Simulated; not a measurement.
`CC#C[S][GeH3]` and `CC#C[O][GeH3]` differ in one element.

PBE0-D4/def2-TZVP geometries, multiplicity 1.

Scalar relativity is left out up to krypton.

```tsv
property	`CC#C[S][GeH3]`
HOMO–LUMO gap (PBE0/def2-TZVPP) / eV	6.08
HOMO energy (PBE/def2-TZVPP) / eV	-5.30
LUMO energy (PBE0/def2-TZVPP) / eV	-0.32
HOMO energy (ωB97M-V/def2-TZVPP) / eV	-8.48
LUMO energy (PBE/def2-TZVPP) / eV	-1.22
LUMO energy (B3LYP/def2-TZVPP) / eV	-0.57
```

What does the change do to each property? (An estimate is asked.)

Computed: 
| property | `CC#C[O][GeH3]` | shift |
| --- | --- | --- |
| HOMO–LUMO gap (PBE0/def2-TZVPP) / eV | 6.14 | 0.06 |
| HOMO energy (PBE/def2-TZVPP) / eV | -5.22 | 0.08 |
| LUMO energy (PBE0/def2-TZVPP) / eV | -0.31 | 0.01 |
| HOMO energy (ωB97M-V/def2-TZVPP) / eV | -8.68 | -0.20 |
| LUMO energy (PBE/def2-TZVPP) / eV | -1.22 | 0.00 |
| LUMO energy (B3LYP/def2-TZVPP) / eV | -0.57 | 0.00 |

B3LYP here is the variant with VWN-RPA as its local correlation; programs differ in this.

Positive LUMOs are unbound, so they and the gaps depend on the basis.

Wall-clock times of runs on species here (11 atoms): PBE0-D4/def2-TZVPP single point (2 runs), 3.1 to 3.3 s each; PBE0-D4/def2-TZVP relaxation (2 runs), 26 to 27 s each. They ran on 4 threads of Arm Neoverse V1 or Arm Neoverse V2. The hosts were shared, so the times are rough. The program was a development build.
